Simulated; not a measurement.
Input for the program:
Input:
```yaml
crystal:
  periodic: [false, false, false]
  atoms:
    - {symbol: N, position_ang: [0.00000000, -0.00000000, 0.00000000]}
    - {symbol: H, position_ang: [-0.00729522, 0.96603165, -0.35603162]}
    - {symbol: H, position_ang: [0.83638328, -0.48824031, -0.34944714]}
    - {symbol: H, position_ang: [-0.84471152, -0.49151576, -0.32388825]}
    - {symbol: H, position_ang: [0.01562347, 0.01372441, 1.02936701]}
basis:
  gaussian:
    orbitals: 6-31G*
total_charge: 1
magnetization: {spin_polarized: false}
correlation: {method: ccsd_t, diis_vectors: 2}
```

Question: Predict the MP2 correlation energy from CCSD(T)/6-31G*.

Answer: -0.1704 Eh

Question: What number of basis functions does CCSD(T)/6-31G* give?

Answer: 23

Question: What is the computed total energy (CCSD(T)/6-31G*)?

Answer: -56.7196 Eh

Question: Estimate the T1 diagnostic that CCSD(T)/6-31G* returns for this input.

Answer: 0.005

Question: What is the computed coupled-cluster correlation energy (without the perturbative part) (CCSD(T)/6-31G*)?

Answer: -0.1874 Eh
